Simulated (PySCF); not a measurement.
These are PBE-D3(BJ)/def2-TZVP // PBE-D3(BJ)/def2-SVP (PySCF) values and carry that method's errors. Isolated molecules, 0 K electronic values unless said otherwise. One relaxed conformer stands for a flexible species; it need not be the lowest. 

Reference species: [Ga(Cl)3(NH3)] (neutral, multiplicity 1).

```yaml
S1 oscillator strength: 0.000
HOMO: -7.17 eV
```

Changed species: [Ga(Cl)3(pyridine)] (adduct with pyridine; the reference has adduct with NH3).

Problem. Give the shifts of the S1 oscillator strength and HOMO.

Solution. the S1 oscillator strength stays essentially unchanged; the HOMO rises by 0.26 eV, to -6.91 eV.
